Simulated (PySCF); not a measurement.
HF2 (SMILES F.[F-]), charge -1, singlet, geometry from GFN2-xTB. Base run: MP2/pcseg-1 in PySCF.

PySCF was given this input:
```python
from pyscf import gto, scf, mp

mol = gto.M(
    atom='''
F    -0.00000000   -0.00000000   -1.14069843
H     0.00000000    0.00000000    0.00000000
F     0.00000000    0.00000000    1.14069843
''',
    basis='pcseg-1',
    charge=-1,
    verbose=4,
)

mf = scf.RHF(mol)
mf.kernel()

pt = mp.MP2(mf, frozen=2)
pt.kernel()
print('E(MP2) = %.10f' % pt.e_tot)
```

The base run was repeated with changes; each row names its change, and settings that it needs were set with it.

```csv
change,basis functions,E (Eh),MP2 correlation (Eh),SCF-reference HOMO (eV),SCF-reference HOMO-LUMO gap (eV)
base,33,-199.83260,-0.40344,-6.94,21.32
basis = STO-3G,11,-196.38029,-0.02206,3.63,27.76
basis = pcseg-0,20,-199.11722,-0.25004,-5.39,23.01
basis = 3-21G,20,-198.59174,-0.23413,-4.43,25.42
basis = def2-SV(P),30,-199.68116,-0.39172,-6.34,22.13
basis = 6-31G*,30,[?],[?],[?],[?]
basis = 6-311++G**,[?],[?],[?],[?],[?]
basis = def2-SVPD,54,-199.79573,-0.44454,-7.90,17.65
basis = aug-cc-pVDZ,55,-199.99066,-0.46450,-7.76,13.61
basis = pcseg-2,74,[?],[?],[?],[?]
basis = cc-pVTZ,74,-200.11254,-0.55268,-7.03,20.41
basis = def2-TZVPP,76,-200.13393,-0.55355,-7.38,19.73
basis = def2-TZVPD,89,-200.14810,-0.56180,-7.72,14.70
```

Question: What belongs in the gaps?

Answer: 
- basis = 6-31G*, E (Eh): -199.80707
- basis = 6-31G*, MP2 correlation (Eh): -0.36377
- basis = 6-31G*, SCF-reference HOMO (eV): -6.04
- basis = 6-31G*, SCF-reference HOMO-LUMO gap (eV): 24.55
- basis = 6-311++G**, basis functions: 51
- basis = 6-311++G**, E (Eh): -200.02830
- basis = 6-311++G**, MP2 correlation (Eh): -0.46375
- basis = 6-311++G**, SCF-reference HOMO (eV): -7.77
- basis = 6-311++G**, SCF-reference HOMO-LUMO gap (eV): 14.31
- basis = pcseg-2, E (Eh): -200.11849
- basis = pcseg-2, MP2 correlation (Eh): -0.54366
- basis = pcseg-2, SCF-reference HOMO (eV): -7.57
- basis = pcseg-2, SCF-reference HOMO-LUMO gap (eV): 17.93

Totals compare only among sets that treat the same electrons; sets with core potentials leave the core out.
